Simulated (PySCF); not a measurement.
Predicted microwave data (PBE0-D3(BJ)/def2-SVP geometry optimisation, gas phase in PySCF 2.14.0) for one isomer of C7H14:

| Property | Result |
| --- | --- |
| Rotational constants | A = 2844, B = 1929, C = 1317 MHz |
| Dipole components | \|μa\| = 0.06 D, \|μb\| = 0.15 D, \|μc\| = 0.06 D |
| Inertial defect | -56.06 u·Å² |
| κ | -0.20 |

**Question.** Which candidate fits, each taken in the one conformer that was computed?
A. `CC(C)(C)C1CC1`
B. `[CH3:1][CH:2]=[C:3]([CH2:4][CH3:5])[CH2:6][CH3:7]` with C2–C3–C4–C5 -91°, C2–C3–C6–C7 -106°
C. `[CH2:1]1[CH2:2][CH2:3][CH2:4][CH2:5][CH2:6][CH2:7]1` with C7–C1–C2–C3 39°, C1–C2–C3–C4 -85°, C2–C3–C4–C5 70°, C3–C4–C5–C6 -53° (cycloheptane)
D. `[CH3:1][CH:2]1[CH2:3][CH2:4][CH2:5][CH2:6][CH2:7]1` with C1–C2–C3–C4 179°, C2–C3–C4–C5 -55°, C3–C4–C5–C6 55°, C4–C5–C6–C7 -55° (methylcyclohexane)
E. `[CH3:1][CH2:2][CH2:3][CH:4]1[CH2:5][CH2:6][CH2:7]1` with C1–C2–C3–C4 -179°, C2–C3–C4–C5 174°, C3–C4–C5–C6 -142°, C4–C5–C6–C7 19°, C5–C6–C7–C4 -19°, C3–C4–C7–C6 142°
F. `[CH2:1]=[CH:2][C:3]([CH3:4])([CH3:5])[CH2:6][CH3:7]` with C1–C2–C3–C4 1°, C2–C3–C6–C7 -64° (3,3-dimethyl-1-pentene)

**Answer.** B. It is CC=C(CC)CC, an asymmetric top, point group C1. The candidates at the same level (rigid rotor, commonest isotopes):

```tsv
SMILES	A (MHz)	B (MHz)	C (MHz)	μa (D)	μb (D)	μc (D)	Δ (u·Å²)	point group	rotor
CC1CCCCC1	4226	2194	1595	0.04	0.00	0.06	-33.01	Cs	asymmetric top
CC=C(CC)CC	2844	1929	1317	0.06	0.15	0.06	-56.06	C1	asymmetric top
CC(C)(C)C1CC1	3723	2014	1901	0.09	0.00	0.02	-120.89	Cs	asymmetric top
CCCC1CCC1	7408	1208	1115	0.07	0.01	0.08	-33.28	C1	near-prolate asymmetric top
C=CC(C)(C)CC	2766	2293	1797	0.23	0.23	0.01	-121.88	C1	asymmetric top
C1CCCCCC1	3150	2862	1723	0.00	0.00	0.00	-43.72	C2	asymmetric top
```

`CC1CCCCC1` has A 49 % too high; `C=CC(C)(C)CC` has C 36 % too high; `C1CCCCCC1` has B 48 % too high; `CC(C)(C)C1CC1` has C 44 % too high; `CCCC1CCC1` has A 161 % too high. No structure here is proved a minimum.

Cost: 6 timed runs behind this (PBE0-D3(BJ)/def2-SVP geometry optimisation; inputs of 21 atoms) took 49 to 91 s of wall time each (median 60 s), on one thread of various AMD EPYC and Arm Neoverse processors (where recorded). Some hosts were shared with other jobs, which can slow a run.
